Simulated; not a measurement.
Consider the formal exchange of groups at the Si–N bond: `N[SiH2]CF` + `C#[C][SnH3]` → `FC[SiH2][SnH3]` + `C#CN`.

Program: an electronic-structure code. Geometries: PBE0-D4/def2-TZVP. ΔE: electronic, gas phase. CCSD(T)/CBS is the MP2 limit (def2-TZVPP, def2-QZVPP) plus CCSD(T) − MP2 in def2-TZVPP, frozen cores. This one scheme is used for every species. Elements past krypton have def2 core potentials. For Sn outer-core shells are correlated without core-valence functions, which leaves a few kJ/mol of doubt a bond. Each species was taken in one conformer, which may not be the lowest.

```tsv
level	ΔE (kJ/mol)
HF/def2-TZVPP	108.8
HF/CBS(def2)	110.6
```

Q: What does CCSD(T)/CBS give? (Best estimate.)

A: The calculation gave: +99.8 kJ/mol. The listed levels differ from it by 9.0, 10.8 kJ/mol.

Largest T1 diagnostic among the species: 0.014.

From PBE to PBE0 (25 % exact exchange), in def2-TZVPP and without D4, ΔE moves by +7.8 kJ/mol.

CCSD(T)/CBS has its own doubt, a few kJ/mol and more with outer-core shells, so smaller differences from it don't rank the levels.

Wall times of runs on species here: CCSD(T)/def2-QZVPP single point (2 runs), 14 s to 2.9 min each. They ran on 2 threads (processor not recorded), plus one NVIDIA H100 GPU for one of the runs. Some shared GPUs; development build.
